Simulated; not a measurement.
Species: U+. Configuration: [Rn] 5f3 7s2. Calculated with a radial shooting solver on a logarithmic mesh with Libxc functionals: Dirac Kohn-Sham, Slater X-alpha with alpha = 0.925, spin-unpolarised, spherical densities, point nucleus; open shells are shared between the two j in proportion to 2j + 1.

Spin-orbit splittings of the eigenvalues, e(l+1/2) - e(l-1/2), with zeta = 2 splitting/(2l+1) and mean radii in bohr:

shell  occ.  splitting (eV)  zeta (eV)  <r> j=l-1/2  <r> j=l+1/2
2p        6            3858       2572      0.04563      0.05587
3p        6           891.1      594.1       0.1377       0.1561
3d       10           181.4      72.56       0.1345       0.1399
4p        6           233.5      155.7       0.3166       0.3530
4d       10           43.18      17.27       0.3491       0.3600
4f       14           11.37      3.248       0.3482       0.3536
5p        6           55.90      37.27       0.6883       0.7668
5d       10           8.376      3.350       0.8562       0.8839
5f        3          0.9712     0.2775        1.348        1.383
6p        6           9.557      6.371        1.610        1.833

The calculation behind this needed 0.19 s (wall time) on one thread (processor not recorded).
